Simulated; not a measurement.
A set of 12 reactions (ligand exchange), with CCSD(T)/CBS values in kJ/mol:

```
                                                                            reaction      ΔE
`N[SiH2]C[SiH3]` + `[CH3][In]([NH2])[OH]` → `[CH3][In]([NH2])[O][SiH3]` + `C[SiH2]N`  -107.9
             `O/C=[C](/Cl)[GaH2]` + `O[SiH](O)F` → `O[SiH](F)[O][GaH2]` + `O/C=C\Cl`  -101.8
                        `C[O][Al]([F])[SiH3]` + NH₃ → `[NH2][Al]([F])[SiH3]` + CH₃OH    39.8
                         `C[O][Al]([F])[SiH3]` + HCl → `[F][Al]([SiH3])[Cl]` + CH₃OH   -30.0
                           `O/C=[C](/Cl)[GaH2]` + `CCO` → `CC[O][GaH2]` + `O/C=C\Cl`   -74.0
                           `OC#C[O][GaH2]` + `O[SiH3]` → `[SiH3][O][GaH2]` + `OC#CO`    -1.1
                `N[SiH2]B(N)O` + `[NH2][GeH2][OH]` → `N[SiH2][O][GeH2][NH2]` + `NBO`  -159.8
                           `[SH][Ga]([Br])[Br]` + CH₃OH → `C[O][Ga]([SH])[Br]` + HBr    68.2
                    `[GeH3]/[CH]=[N]/[InH2]` + `OCF` → `FC[O][GeH3]` + `C=[N][InH2]`   -38.1
                          `C#C[CH2][GaH][CH3]` + CH₃NH₂ → `C[NH][GaH][CH3]` + `C#CC`   -61.2
                  `N[SiH2][CH2][AlH2]` + `N=C(N)O` → `N=C(O)[NH][AlH2]` + `C[SiH2]N`   -98.0
                   `[GeH3][CH]1N[SiH2]1` + `O[AsH2]` → `O[AsH][GeH3]` + `C1N[SiH2]1`   -39.0
```

Gas-phase electronic energies from the program, PBE0-D4/def2-TZVP geometries. CCSD(T)/CBS adds triple-zeta CCSD(T) − MP2 to the extrapolated MP2 energy (def2 sets, frozen cores). This one scheme is used for every species. Double bonds are as drawn, so ΔE can hold a change between cis and trans. DFT in def2-TZVPP. B3LYP here is the variant with VWN-RPA as its local correlation; programs differ in this. def2 core potentials past Kr. For As, Br, Ga, Ge, In outer-core shells are correlated without core-valence functions, which leaves a few kJ/mol of doubt a bond. Scalar relativity is left out up to krypton. Each species was taken in one conformer, which may not be the lowest. Close contacts that the SMILES don't draw, and that count in the energies: Ga···O 2.36 Å in `O/C=[C](/Cl)[GaH2]`; Ga···O 2.28 Å in `O[SiH](F)[O][GaH2]`.

(1) Give the mean, mean absolute and largest difference (level minus CCSD(T)/CBS, kJ/mol) for: PBE-D4, r2SCAN-D4, ωB97X-V, ωB97M-V, PBE, r2SCAN, B3LYP, HF/def2-TZVPP, MP2/def2-TZVPP, SCS-MP2/def2-TZVPP, CCSD/def2-TZVPP, CCSD(T)/def2-TZVPP, SCS-MP2/def2-QZVPP, HF/CBS(def2). (Estimate.)

The largest T1 diagnostic in the set is 0.015, for `C=[N][InH2]` (customary mark 0.02).

CCSD(T)/CBS is a level of theory with its own doubt, and the functionals carry their triple-zeta basis error, so these figures describe this set and don't rank the functionals.

Results:

(1) The calculation gave: 
| level | mean | mean absolute | largest |
| --- | --- | --- | --- |
| PBE-D4 | 3.6 | 7.2 | 23.2 |
| r2SCAN-D4 | -1.2 | 3.5 | -9.3 |
| ωB97X-V | -1.0 | 2.3 | -6.8 |
| ωB97M-V | -0.3 | 2.1 | -4.7 |
| PBE | 3.3 | 7.9 | 25.7 |
| r2SCAN | -1.3 | 3.7 | -9.4 |
| B3LYP | -2.0 | 3.8 | -12.1 |
| HF/def2-TZVPP | -6.8 | 9.5 | -22.3 |
| MP2/def2-TZVPP | -0.7 | 2.0 | -7.6 |
| SCS-MP2/def2-TZVPP | -2.1 | 3.6 | -9.2 |
| CCSD/def2-TZVPP | -0.9 | 1.9 | -4.7 |
| CCSD(T)/def2-TZVPP | -0.3 | 1.5 | 4.0 |
| SCS-MP2/def2-QZVPP | -2.3 | 3.3 | -9.1 |
| HF/CBS(def2) | -7.7 | 10.2 | -23.9 |

Wall times of runs on species here (2 to 13 atoms): PBE-D4/def2-TZVPP single point (42 runs), 0.25 to 4.4 s each on 2 to 4 threads, plus one NVIDIA H100 GPU for 2 of the runs; r2SCAN-D4/def2-TZVPP single point (42 runs), 0.6 to 9 s each on 2 to 4 threads, plus one NVIDIA H100 GPU for 2 of the runs; B97M-V/def2-TZVPP single point (40 runs), 0.7 to 18 s each on 2 to 4 threads, plus one NVIDIA H100 GPU for one of the runs; wB97M-V/def2-TZVPP single point (42 runs), 0.8 to 23 s each on 2 to 4 threads, plus one NVIDIA H100 GPU for 2 of the runs; PBE0-D4/def2-TZVP relaxation (42 runs), 0.65 to 91 s each on 2 to 4 threads, plus one NVIDIA H100 GPU for 3 of the runs; PBE0-D4/def2-TZVP vibrational analysis (40 runs), 1.5 s to 4.2 min each on 2 to 4 threads, plus one NVIDIA H100 GPU for 2 of the runs. They ran on various AMD EPYC, Arm Neoverse and Intel Xeon processors (where recorded). Some hosts and some GPUs were shared, and the program was a development build.
